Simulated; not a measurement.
Q: Fr40+, 47 electrons, occupied as [Kr] 4d10 4f1. All-electron calculation, scalar-relativistic Kohn-Sham, r2SCAN, spin-polarised, spherical densities, finite nucleus; open shells are filled with parallel spins first (spin-orbit coupling, left out, can overturn this in heavy ions); meta-GGA in the generalised Kohn-Sham scheme; Fermi nuclear charge, rms radius 5.6951 fm. Program: a radial shooting solver on a logarithmic mesh with Libxc functionals. Some entries of the table are withheld. Estimate them.

orbital,occ.,eigenvalue (eV),<1/r> (bohr^-1),<r^2> (bohr^2)
1s down,1,-103112.0,111.3,0.0003057
1s up,1,-103112.0,111.3,0.0003057
2s up,1,-20277.36,26.22,0.004600
2s down,1,-20277.33,26.22,0.004600
2p up,3,-17404.05,22.50,0.004008
2p down,3,-17404.01,22.50,0.004008
3s up,1,-6271.604,9.770,0.02912
3s down,1,-6269.358,9.773,0.02910
3p up,3,-5456.153,8.709,0.03052
3p down,3,-5453.819,8.713,0.03050
3d up,5,-4693.437,8.112,0.02526
3d down,5,-4691.644,8.114,0.02524
4s up,1,(1),4.509,0.1231
4s down,1,(2),4.506,0.1232
4p up,3,-2345.492,4.096,0.1361
4p down,3,-2342.733,4.092,0.1363
4d up,5,-2044.692,3.796,0.1392
4d down,5,-2041.838,3.792,0.1394
4f up,1,-1749.735,3.542,0.1207
4f down,0,-1746.218,3.540,0.1209

A: 
(1) 4s up eigenvalue (eV): -2634.940
(2) 4s down eigenvalue (eV): -2631.975

The calculation behind this took 0.18 s on one thread (processor not recorded).
